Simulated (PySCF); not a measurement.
HCl$_{4}$Si$_{2}$ (SMILES Cl[Si](Cl)[SiH](Cl)Cl), doublet, geometry from GFN2-xTB, atoms displaced at random by about 0.08 Å a coordinate.

The PySCF input:
```python
from pyscf import gto, scf, dft

mol = gto.M(
    atom='''
Cl    1.898721   -1.715518   -0.628039
Si    0.906690   -0.251116    0.207243
Cl    2.120284    1.488738   -0.362966
Si   -1.065019    0.189885   -0.313256
Cl   -2.106469   -1.481658    0.574485
Cl   -1.807240    1.556501    0.749990
H    -1.765228    0.377386   -1.667697
''',
    basis='sto-3g',
    charge=0,
    spin=1,
    verbose=4,
)

mf = dft.UKS(mol)
mf.xc = 'pbe'
mf.kernel()
g = mf.nuc_grad_method()
grad = g.kernel()
```

**Question.** Give the HOMO energy at the level PBE/STO-3G, gradient in PySCF.

**Answer.** -4.05 eV

**Question.** Predict the dipole moment from PBE/STO-3G, gradient.

**Answer.** 1.03 D

**Question.** What is the computed <S^2> (PBE/STO-3G, gradient)?

**Answer.** 0.751

**Question.** What is the computed Mulliken (on the basis functions themselves) charges in atom order (PBE/STO-3G, gradient)?

**Answer.** Cl1 -0.23, Si2 0.55, Cl3 -0.29, Si4 0.59, Cl5 -0.32, Cl6 -0.26, H7 -0.04

**Question.** Estimate the total energy that PBE/STO-3G, gradient returns for this input.

**Answer.** -2392.593929 Ha

These values belong to the state on which the SCF converged, which isn't shown to be the lowest.
